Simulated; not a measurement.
Zr(SMe)F3 (CH₃F₃SZr). Charge 0, multiplicity 1. Geometry PBE-D4/def2-SVP; atoms count from 1.

```xyz
9

Zr   -1.035   -0.003   -1.091
S     1.142   -0.950   -0.588
C     1.149   -0.082    1.046
H     1.974    0.653    1.065
H     1.293   -0.833    1.845
H     0.204    0.461    1.273
F    -2.250   -0.525    0.294
F    -1.595   -0.627   -2.805
F    -0.882    1.905   -1.039
```

In the def2 sets Zr takes a core potential; there is no spin–orbit coupling.

(1) Estimate the Mulliken populations from the PBE0/def2-TZVP orbitals of the program.

(2) And the Mayer bond orders between heavy atoms (over 0.3)?

Results:

(1) 
```csv
atom,charge (e),d electrons
Zr1,1.57,1.79
S2,-0.35,–
C3,-0.34,–
H4,0.17,–
H5,0.17,–
H6,0.14,–
F7,-0.45,–
F8,-0.45,–
F9,-0.45,–
```
Mulliken values depend strongly on the basis.

(2) Zr1–S2 1.15 (2.43 Å); Zr1–F7 0.91 (1.91 Å); Zr1–F8 0.93 (1.91 Å); Zr1–F9 0.91 (1.91 Å); S2–C3 0.97 (1.85 Å).
